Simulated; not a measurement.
Harmonic frequencies (cm⁻¹) at PBE0-D4/def2-TZVP from the program: 18, 26, 36, 40, 61, 113, 129, 188, 192, 355, 486, 591, 727, 731, 954, 956, 977, 1039, 1178, 1179, 1225, 1477, 1489, 1490, 2208, 2210, 2217, 3012, 3080, 3082.

Each molecule was computed in one conformer, which needn't be the lowest.

Task: Which molecule is it?
A. `[CH3][Sc]([CH3])[F]`
B. `[F][Sc]([F])[O][SiH3]`
C. `C[O][Sc]([NH2])[OH]`
D. `C[O][Sc]([Cl])[O][SiH3]`

Result: D.

Wall-clock times of runs on species here: PBE0-D4/def2-TZVP vibrational analysis (4 runs), 66 s to 2.1 min each. They ran on 2 to 4 threads of AMD EPYC 7R13 or Arm Neoverse V2, plus one NVIDIA H100 GPU for 2 of the runs. Shared hosts and GPUs; development build.
